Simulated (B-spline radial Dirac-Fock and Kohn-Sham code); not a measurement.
Scattering functions of Sg⁶⁷⁺

System: Sg⁶⁷⁺, 1s2 2s2 2p6 3s2 3p6 3d10 4s2 4p6 4d3 (predicted ground configuration).

Input of the calculation (task.json; shells as n, l, electrons):

```json
{"items": [{
  "Z": 106,
  "q": 67,
  "cfg": [[1, 0, 2], [2, 0, 2], [2, 1, 6], [3, 0, 2], [3, 1, 6], [3, 2, 10], [4, 0, 2], [4, 1, 6], [4, 2, 3]],
  "A": 269,
  "rrms": 5.9666,
  "do": ["scatter"],
  "s": [0.0, 0.09, 0.1, 0.12, 0.14, 0.17, 0.2, 0.23, 0.28, 0.33, 0.39, 0.46, 0.54, 0.64, 0.75, 0.89, 1.05, 1.24, 1.47, 1.74, 2.05, 2.42, 2.87],
  "pz": [0, 0.1, 0.2, 0.3, 0.4, 0.5, 0.6, 0.8, 1.0, 1.2, 1.4, 1.6, 1.8, 2.0, 2.5, 3.0, 4.0, 5.0, 7.0, 10.0, 15.0, 20.0, 30.0, 40.0, 60.0, 100.0],
  "hv_scatter": [2000, 8047.8, 10000, 17479.3, 20000, 30000, 50000, 500000]
}]}
```

Launch: `python xray_run.py task.json out`

The computed values come from a B-spline atomic structure program: relativistic Hartree-Fock (Dirac-Fock) wave functions, averaged over the configuration. f₀ is the Fourier transform of the spherical electron density, S the Waller-Hartree incoherent function, and s = sin θ/λ. The electron scattering factor follows from the Mott-Bethe formula f_e = 0.023934 Å⁻¹·(Z − f₀)/s².

```csv
s (Å⁻¹),f₀,S,f_e (Å)
0,39.000,0.000,–
0.09,38.936,0.059,198.162
0.1,38.921,0.073,160.547
0.12,38.886,0.105,111.549
0.14,38.845,0.143,82.004
0.17,38.772,0.211,55.676
0.2,38.686,0.291,40.278
0.23,38.585,0.383,30.501
0.28,38.388,0.563,20.641
0.33,38.154,0.776,14.911
0.39,37.828,1.070,10.727
0.46,37.386,1.463,7.761
0.54,36.806,1.971,5.679
0.64,35.979,2.680,4.092
0.75,34.956,3.534,3.023
0.89,33.516,4.695,2.190
1.05,31.740,6.073,1.612
1.24,29.541,7.712,1.190
1.47,26.887,9.631,0.876
1.74,23.967,11.741,0.648
2.05,21.043,13.957,0.484
2.42,18.223,16.310,0.359
2.87,15.630,18.739,0.263
```

f₀ starts at the number of electrons, 39, and has fallen to half at s ≈ 2.25 Å⁻¹. The sum of ⟨r²⟩ over the electrons is 1.074 bohr². For an ion f_e diverges as s goes to zero, because of the net charge.
